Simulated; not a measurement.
Consider the redistribution: `N=C(N)[SiH3]` + `[CH3][GeH2][I]` → `C[SiH2]C(=N)N` + `[GeH3][I]`.

Program: an electronic-structure code. Geometries: PBE0-D4/def2-TZVP. ΔE: electronic, gas phase. CCSD(T)/CBS adds triple-zeta CCSD(T) − MP2 to the extrapolated MP2 energy (def2 sets, frozen cores). Functionals use def2-TZVPP. B3LYP here is the variant with VWN-RPA as its local correlation; programs differ in this. Elements past krypton have def2 core potentials. For Ge, I outer-core shells are correlated without core-valence functions, which leaves a few kJ/mol of doubt a bond. Scalar relativity is left out up to krypton. One conformer a species, not always the lowest.

`N=C(N)[SiH3]`:

Z-matrix (Å, degrees):
```
Si
C 1 1.898
H 1 1.480 2 109.4
H 1 1.483 2 109.4 3 121.3
H 1 1.492 2 109.5 3 -119.9
N 2 1.368 1 118.5 3 133.2
N 2 1.276 1 114.4 3 -50.1
H 6 1.004 2 119.7 1 -17.6
H 6 1.008 2 119.4 1 -172.7
H 7 1.024 2 112.6 1 -178.3
```

`[CH3][GeH2][I]`:

Cartesian coordinates in Å:
```
C -0.106 1.070 0.165
Ge 0.281 -0.829 0.012
I -1.479 -1.881 -1.461
H -1.091 1.213 0.607
H -0.088 1.532 -0.822
H 0.644 1.547 0.799
H 0.205 -1.553 1.365
H 1.633 -1.099 -0.665
```

`C[SiH2]C(=N)N`:

```xyz
13

C     1.847   -0.682   -0.705
Si    0.718   -0.185    0.685
C    -0.914    0.488   -0.021
N    -0.807    1.110   -1.132
N    -2.051    0.335    0.724
H     2.838   -0.953   -0.336
H     1.434   -1.530   -1.254
H     1.940    0.156   -1.399
H     1.320    0.876    1.537
H     0.392   -1.337    1.580
H    -1.703    1.487   -1.455
H    -2.074   -0.359    1.449
H    -2.941    0.595    0.327
```

`[GeH3][I]`:

Cartesian coordinates in Å:
```
Ge -0.070 0.124 -0.175
I 0.706 -1.257 1.777
H -0.843 -0.803 -1.119
H 1.175 0.700 -0.857
H -0.969 1.236 0.374
```

```json
{"level": "r2SCAN-D4", "ΔE (kJ/mol)": "-12.7"}
{"level": "B3LYP-D4", "ΔE (kJ/mol)": "-10.8"}
{"level": "ωB97X-V", "ΔE (kJ/mol)": "-11.2"}
{"level": "ωB97M-V", "ΔE (kJ/mol)": "-12.5"}
{"level": "B2PLYP", "ΔE (kJ/mol)": "-8.7"}
{"level": "PBE", "ΔE (kJ/mol)": "-11.2"}
{"level": "SCS-MP2/def2-TZVPP", "ΔE (kJ/mol)": "-4.9"}
{"level": "MP2/def2-QZVPP", "ΔE (kJ/mol)": "-5.4"}
```

(1) What does CCSD(T)/CBS give? (Estimate.)

Largest T1 diagnostic among the species: 0.014.

Results:

(1) The program gave: -7.2 kJ/mol. The listed levels differ from it by -5.5, -3.6, -4.0, -5.3, -1.5, -4.0, 2.3, 1.8 kJ/mol.

CCSD(T)/CBS has its own doubt, a few kJ/mol and more with outer-core shells, so smaller differences from it don't rank the levels.

Wall-clock times of runs on species here (5 to 13 atoms): PBE0-D4/def2-TZVPP single point (4 runs), 0.85 to 6 s each; r2SCAN-D4/def2-TZVPP single point (4 runs), 1.5 to 10 s each; wB97X-V/def2-TZVPP single point (4 runs), 2.2 to 16 s each; wB97M-V/def2-TZVPP single point (4 runs), 4 to 23 s each; PBE0-D4/def2-TZVP relaxation (4 runs), 6.5 to 66 s each; CCSD(T)/def2-TZVPP single point (4 runs), 8 s to 3.7 min each. They ran on 2 to 4 threads of various Arm Neoverse and Intel Xeon processors. The hosts were shared, and the program was a development build.
